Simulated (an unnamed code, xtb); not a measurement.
**C4H8O2S: 8 structures ranked**

8 gas-phase structures of C4H8O2S, from a drawn sample of its isomers (lower ones may exist). Each was relaxed with GFN2-xTB; where two conformers were screened, the lower at r2SCAN-D4/def2-SVP is listed:

A. `O=COCCCS`, a singlet
B. `C[C@@H]1CCS1(=O)=O`, a singlet
C. `CCSCC(=O)O`, a singlet
D. `COC(=O)CSC`, a singlet
E. `COCC(=S)OC`, a singlet
F. `CSC1OCCO1`, a singlet
G. `C[C@@H]1OCOCS1`, a singlet
H. `CC1CS(=O)(=O)C1`, a singlet

Problem. Which do you expect lowest at r2SCAN-D4/def2-SVP, and how would the others follow?

Solution. Calculated order at r2SCAN-D4/def2-SVP: C (0.000), D (0.406), A (0.469), G (1.257), F (1.335), E (1.847), B (2.668), H (2.786) eV.

Energies above the lowest of each column, in eV; the last columns are at B3LYP-D3(BJ)/def2-SVP geometries and were run for some of them only (a dash: not run or not comparable):

```tsv
structure	GFN2-xTB	HF/STO-3G	r2SCAN-D4/def2-SVP	B3LYP-D3(BJ)/def2-SVP	CCSD(T)/def2-SVP + ΔMP2/def2-TZVPP
C	0.000	0.860	0.000	0.000	0.000
D	0.146	0.774	0.406	0.406	0.445
A	0.248	1.140	0.469	0.434	0.495
G	0.181	0.157	1.257	–	–
F	0.167	0.000	1.335	–	–
E	0.940	2.090	1.847	–	–
B	0.792	11.002	2.668	–	–
H	0.827	11.144	2.786	–	–
```

CCSD(T)/def2-SVP + ΔMP2/def2-TZVPP puts C lowest of those it was run on; HF/STO-3G picks F. Some further structures that were screened fall inside this span and aren't listed. Flexible structures stand in one conformer each, not always the lowest. Frequencies (GFN2-xTB) were run for A, C, D alone. ΔMP2 is the change of the MP2 energy from the smaller to the larger basis.

Over these structures GFN2-xTB departs from r2SCAN-D4/def2-SVP by 0.586 eV on average once a common shift is removed. The r2SCAN-D4/def2-SVP energy: about 2.2 s on a shared host (unnamed code).

Hardware for the timed runs behind this: 4 threads of Arm Neoverse V1. The machines were shared with other jobs. The unnamed code was a development build.
